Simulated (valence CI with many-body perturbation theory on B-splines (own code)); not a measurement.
Which ion has this spectrum?

A relativistic CI+MBPT calculation for an atom or ion with 14 electrons gives these levels (eV):

```
J  Parity       E     g
0    even     0.0      
1    even  2183.8  1.47
2    even  2196.3  1.13
2     odd  2494.9  1.46
1     odd  2527.3  1.02
2     odd  2531.5  0.75
1     odd  2619.0  0.91
1    even  2851.0  0.46
2    even  2863.9  1.08
2     odd  2988.1  1.26
3     odd  2992.5  1.08
3    even  3300.4  1.31
2    even  3324.5  1.03
2    even  4395.4  1.30
```

The energies are calculated, and their last digits are not significant.

Question: Which is it?
A. Db91+
B. Sg92+
C. Lr89+
D. Bh93+

Answer: B. Sg92+, ground level (3s^2 3p1/2^2) J=0.

Timing: the run behind this took 3.4 min on one thread of Arm Neoverse V1. The host was shared with other jobs, which can slow a run.
